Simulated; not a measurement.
The numbers below are computed, except where a source is named.
Np45+, configuration [Kr] 4d10 4f2.

Code: a radial shooting solver on a logarithmic mesh with Libxc functionals. Model: Dirac Kohn-Sham, PBE, spin-unpolarised, spherical densities, point nucleus; open shells are shared between the two j in proportion to 2j + 1.

Energy parts (hartree):
| part | energy |
|---|---|
| total | -27593.2094 |
| kinetic | 34357.1975 |
| electron-nucleus | -67929.8432 |
| Hartree | 6385.0093 |
| exchange-correlation | -405.5729 |

Orbitals (lengths in bohr, moments of r in powers of bohr):
| orbital | occ. | eigenvalue (hartree) | <r^4> | small-component weight |
|---|---|---|---|---|
| 1s1/2 | 2 | -4444.663 | 1.843e-07 | 1.31e-01 |
| 2s1/2 | 2 | -893.2932 | 0.00002488 | 3.09e-02 |
| 2p1/2 | 2 | -864.0204 | 0.00001421 | 3.10e-02 |
| 2p3/2 | 4 | -715.4663 | 0.00002733 | 2.61e-02 |
| 3s1/2 | 2 | -280.3502 | 0.0008614 | 1.07e-02 |
| 3p1/2 | 2 | -267.2658 | 0.0007285 | 1.07e-02 |
| 3p3/2 | 4 | -232.4691 | 0.001157 | 9.28e-03 |
| 3d3/2 | 4 | -212.1811 | 0.0007252 | 9.12e-03 |
| 3d5/2 | 6 | -205.1574 | 0.0008262 | 8.77e-03 |
| 4s1/2 | 2 | -119.2833 | 0.01414 | 4.41e-03 |
| 4p1/2 | 2 | -113.4128 | 0.01389 | 4.32e-03 |
| 4p3/2 | 4 | -102.8126 | 0.01994 | 3.84e-03 |
| 4d3/2 | 4 | -93.72397 | 0.01853 | 3.66e-03 |
| 4d5/2 | 6 | -91.62954 | 0.02034 | 3.55e-03 |
| 4f5/2 | 0.857143 | -80.55019 | 0.01502 | 3.25e-03 |
| 4f7/2 | 1.14286 | -79.91969 | 0.01564 | 3.20e-03 |
| 5s1/2 | 0 | -65.00674 | 0.1322 | 2.16e-03 |
| 5p1/2 | 0 | -62.25377 | 0.1377 | 2.11e-03 |
| 5p3/2 | 0 | -58.04379 | 0.1813 | 1.94e-03 |

The highest occupied level is 4f7/2 at -2174.7 eV. For comparison, the ionisation energy in NIST's Atomic Spectra Database is 2230 eV (theoretical). In exact Kohn-Sham theory the highest level is minus the ionisation energy; the functional's error, spin-orbit coupling or QED terms that a run lacks, the filling of open shells and the uncertainty of a tabulated value can all part the two. Summed over all electrons, <r^2> = 2.665 bohr^2, which gives a Langevin (diamagnetic) susceptibility term of -2.11 x 10^-6 cm^3/mol. The density falls to 0.001 e/bohr^3 at r = 0.92 bohr.

Beside tabulated values, note that spin-unpolarised runs miss the spin-polarisation part of the exchange energy of open shells.

The run behind this took 0.15 s of wall time on one thread (processor not recorded).
